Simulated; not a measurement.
Born–Oppenheimer molecular dynamics of C2H4BClO2 (10 atoms, charge 0, multiplicity 1). It starts at the highest image of a converged band. Of that band: The profile has 2 maxima (images 2, 7) with wells between them (image 4): this band takes more than one step, which may be the mechanism or a detour left from its start path. Neighbouring images differ by up to 1.3 eV, so the band resolves the path poorly. A vibrational analysis at the climbing image gives one clearly imaginary mode, 1335i cm⁻¹: a first-order saddle point.

The calculation used RKS PBE-D4/def2-SVP.

| Property | Result |
| --- | --- |
| ensemble | NVE (velocity Verlet) |
| time step | 0.5 fs |
| steps asked | 200 |
| starting velocities drawn for | 300 K |
| seed | 3442 |

First frame:

```xyz
10
Properties=species:S:1:pos:R:3
O -1.508 -1.127 1.405
C -0.612 -0.258 0.947
C -0.149 -0.335 -0.387
B 1.073 0.627 -0.705
O 1.522 1.468 0.249
Cl 1.849 0.601 -2.296
H -1.659 -1.866 0.758
H -0.914 0.671 0.075
H -0.497 -1.121 -1.105
H 0.978 1.290 1.061
```

Task: How far do the bonds stretch over the last three quarters of this one trajectory? (Pairs bonded in most of those frames.)

Result: 
```tsv
bond	mean (Å)	spread (Å)	shortest	longest
O1–C2	1.305	0.015	1.28	1.34
O1–H7	1.008	0.020	0.97	1.04
C2–C3	1.498	0.046	1.42	1.58
C3–B4	1.630	0.058	1.55	1.77
C3–H8	1.142	0.080	1.02	1.28
C3–H9	1.126	0.020	1.08	1.17
B4–O5	1.343	0.010	1.33	1.36
B4–Cl6	1.787	0.047	1.69	1.87
O5–H10	1.019	0.022	0.98	1.08
```

Mean temperature of the second half: 549 K. The conserved energy stayed within 0.28 meV per atom of its start (net change 0.24 meV per atom), so the integration is sound. The kinetic energy rose, since the run started high on the potential surface and went downhill. A run of 0.1 ps of so small a system gives no equilibrium averages. The orbitals stay closed-shell, which can raise the energy where a bond breaks towards radicals; this wasn't checked here.

The run took 5.4 min on 2 threads of AMD EPYC 7R43 64-Core Processor (Zen 3), on a shared host, peak memory 0.15 GiB.
